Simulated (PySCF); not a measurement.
Broadened absorption spectrum of C2H6Si2

Compound: C2H6Si2.
SMILES with atom numbers: `[SiH3:1][C:2]#[C:3][SiH3:4]` (hydrogens: H5, H6, H7 on Si1; H8, H9, H10 on Si4)

Computed, not measured: PySCF 2.14.0, density-fitted response routines, TDDFT B3LYP/def2-SVPD, vertical, gas phase, core orbitals frozen in the response. Geometry: GFN2-xTB; no solvent, vibrations or thermal averaging.

Each state is given a Gaussian of 0.3 eV full width at half maximum, with ε(max) = 2.175×10⁸ f / Δν̃ (Δν̃ the width in cm⁻¹). The width is an assumption, not a result. The curve ends short of the highest state used, and states not computed would add to its high-energy end.

```json
{"E (eV)": "5.19", "ε (L mol⁻¹ cm⁻¹)": "0"}
{"E (eV)": "5.24", "ε (L mol⁻¹ cm⁻¹)": "0"}
{"E (eV)": "5.29", "ε (L mol⁻¹ cm⁻¹)": "0"}
{"E (eV)": "5.34", "ε (L mol⁻¹ cm⁻¹)": "1"}
{"E (eV)": "5.39", "ε (L mol⁻¹ cm⁻¹)": "2"}
{"E (eV)": "5.45", "ε (L mol⁻¹ cm⁻¹)": "10"}
{"E (eV)": "5.50", "ε (L mol⁻¹ cm⁻¹)": "28"}
{"E (eV)": "5.55", "ε (L mol⁻¹ cm⁻¹)": "68"}
{"E (eV)": "5.60", "ε (L mol⁻¹ cm⁻¹)": "140"}
{"E (eV)": "5.65", "ε (L mol⁻¹ cm⁻¹)": "248"}
{"E (eV)": "5.70", "ε (L mol⁻¹ cm⁻¹)": "378"}
{"E (eV)": "5.75", "ε (L mol⁻¹ cm⁻¹)": "492"}
{"E (eV)": "5.80", "ε (L mol⁻¹ cm⁻¹)": "551"}
{"E (eV)": "5.85", "ε (L mol⁻¹ cm⁻¹)": "528"}
{"E (eV)": "5.90", "ε (L mol⁻¹ cm⁻¹)": "434"}
{"E (eV)": "5.95", "ε (L mol⁻¹ cm⁻¹)": "305"}
{"E (eV)": "6.01", "ε (L mol⁻¹ cm⁻¹)": "164"}
{"E (eV)": "6.06", "ε (L mol⁻¹ cm⁻¹)": "82"}
{"E (eV)": "6.11", "ε (L mol⁻¹ cm⁻¹)": "35"}
{"E (eV)": "6.16", "ε (L mol⁻¹ cm⁻¹)": "13"}
{"E (eV)": "6.21", "ε (L mol⁻¹ cm⁻¹)": "4"}
{"E (eV)": "6.26", "ε (L mol⁻¹ cm⁻¹)": "1"}
{"E (eV)": "6.31", "ε (L mol⁻¹ cm⁻¹)": "0"}
{"E (eV)": "6.36", "ε (L mol⁻¹ cm⁻¹)": "0"}
{"E (eV)": "6.41", "ε (L mol⁻¹ cm⁻¹)": "0"}
{"E (eV)": "6.46", "ε (L mol⁻¹ cm⁻¹)": "0"}
{"E (eV)": "6.51", "ε (L mol⁻¹ cm⁻¹)": "0"}
{"E (eV)": "6.56", "ε (L mol⁻¹ cm⁻¹)": "0"}
{"E (eV)": "6.62", "ε (L mol⁻¹ cm⁻¹)": "0"}
{"E (eV)": "6.67", "ε (L mol⁻¹ cm⁻¹)": "0"}
{"E (eV)": "6.72", "ε (L mol⁻¹ cm⁻¹)": "1"}
{"E (eV)": "6.77", "ε (L mol⁻¹ cm⁻¹)": "3"}
{"E (eV)": "6.82", "ε (L mol⁻¹ cm⁻¹)": "7"}
{"E (eV)": "6.87", "ε (L mol⁻¹ cm⁻¹)": "14"}
{"E (eV)": "6.92", "ε (L mol⁻¹ cm⁻¹)": "26"}
{"E (eV)": "6.97", "ε (L mol⁻¹ cm⁻¹)": "42"}
```

**Question.** Locate the maxima and give the states behind the curve.

**Answer.** 213 nm (5.81 eV), ε about 550, made up of S2 (50%) and S3 (50%) (ε in L mol⁻¹ cm⁻¹; maxima over ε = 5, shares over 10%). At its high-energy end, 6.97 eV, the curve is still rising (ε about 42, from S4 and S5). The states used: S1 5.64 eV (f 0.0000); S2 5.81 eV (f 0.0031); S3 5.81 eV (f 0.0031); S4 7.09 eV (f 0.0004); S5 7.09 eV (f 0.0004); S6 7.53 eV (f 0.0000); S7 7.53 eV (f 0.0000); S8 7.57 eV (f 1.138).

**Question.** Coming from long wavelengths, where does ε first pass 100 L mol⁻¹ cm⁻¹?

**Answer.** At about 222 nm (5.58 eV), 0.07 eV below S1.

**Question.** On this curve, what absorbance would a 10⁻³ mol/L sample give at 222 nm over a 1 cm path?

**Answer.** 222 nm is 5.585 eV, where ε is about 110 L mol⁻¹ cm⁻¹, so A = ε c l ≈ 0.11 (Beer–Lambert, with the gas-phase spectrum and the assumed width).

**Question.** What would ε be at 5.81 eV, the highest of these maxima, with half the width (0.15 eV)?

**Answer.** About 1110 L mol⁻¹ cm⁻¹ against 553, a factor of about 2.00; a lone state at its own centre would give exactly 2.

The TDDFT B3LYP/def2-SVPD run behind this (10 atoms in its input) needed 8.9 s of wall time on one thread (processor not recorded).
